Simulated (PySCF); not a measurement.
Isomers of CH7BN2. All species are isolated molecules in the gas phase. One relaxed conformer stands for each flexible species; it need not be the lowest. Strings in code marks are SMILES.

All values below come from PySCF 2.14.0 with PBE-D3(BJ)/def2-TZVP // B3LYP-D3(BJ)/def2-TZVP. Delta-SCF ions had no search for a lower state. Excitations are Tamm–Dancoff values on a coarser integration grid. The basis has no diffuse functions, so Rydberg states are missing or too high.

| species | HOMO–LUMO gap (eV) | LUMO (eV) | S1 excitation (TDA) (eV) | S1 oscillator strength | vertical ionisation energy (Delta-SCF) (eV) |
|---|---|---|---|---|---|
| `NBCN` | 4.57 | (withheld) | (withheld) | 0.001 | (withheld) |
| `NC(N)B` | 3.07 | -2.38 | 3.14 | 0.004 | 8.83 |
| `CNBN` (C–N–B–N torsion 180°) | 5.44 | – | 5.51 | 0.002 | 8.37 |
| `NCNB` | 5.08 | -0.75 | (withheld) | 0.013 | 9.34 |

Task: Fill in the missing entries.

Result: 
- `NBCN`, LUMO (eV): -0.41
- `NBCN`, S1 excitation (TDA) (eV): 4.66
- `NBCN`, vertical ionisation energy (Delta-SCF) (eV): 8.68
- `NCNB`, S1 excitation (TDA) (eV): 5.15
